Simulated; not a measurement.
`CC1=CC(C(F)(F)F)=[O+][Ti-]([OH])([Cl])([Cl])[O]1` + `[CH3][Ga]([CH3])[OH]` → `CC1=CC(C(F)(F)F)=[O+][Ga-]([CH3])([CH3])[O]1` + `[OH][Ti]([OH])([Cl])[Cl]`  (substitution at a C–O bond)

Gas-phase electronic energies from the program, PBE0-D4/def2-TZVP geometries. CBS: MP2 limit from def2 TZ/QZ plus the TZ coupled-cluster correction, frozen cores. For Ga, Ti outer-core shells are correlated without core-valence functions, which leaves a few kJ/mol of doubt a bond. Scalar relativity is left out up to krypton. Each species was taken in one conformer, which may not be the lowest.

| level | ΔE (eV) |
| --- | --- |
| CCSD/def2-SVP | -0.78 |
| CCSD/CBS(def2) | -0.67 |

Task: What does CCSD(T)/CBS give? (Best estimate.)

Result: the program gave: -0.62 eV. The listed levels differ from it by -0.16, -0.05 eV.

Largest T1 diagnostic among the species: 0.024, so the coupled-cluster value is less sure than usual.

From PBE to PBE0 (25 % exact exchange), in def2-TZVPP and without D4, ΔE moves by −0.08 eV. Leaving LDA and LC-ωPBE aside and taking each functional with its dispersion term where it has one, the values, not all of them listed here, spread over 0.14 eV, from ωB97X-V to B97M-V. LDA lies +0.04 eV from PBE without D4.

CCSD(T)/CBS has its own doubt, a few kJ/mol and more with outer-core shells, so smaller differences from it don't rank the levels.

Wall times of runs on species here (7 to 23 atoms): PBE0-D4/def2-TZVPP single point (4 runs), 1.9 to 4.3 s each on 4 to 11 threads, plus one NVIDIA H100 GPU for 2 of the runs; PBE0-D4/def2-TZVP vibrational analysis (2 runs), 2.1 to 2.2 min each on 4 threads. They ran on AMD EPYC 7R13 or Arm Neoverse V1 (where recorded). Some hosts were shared, and the program was a development build.
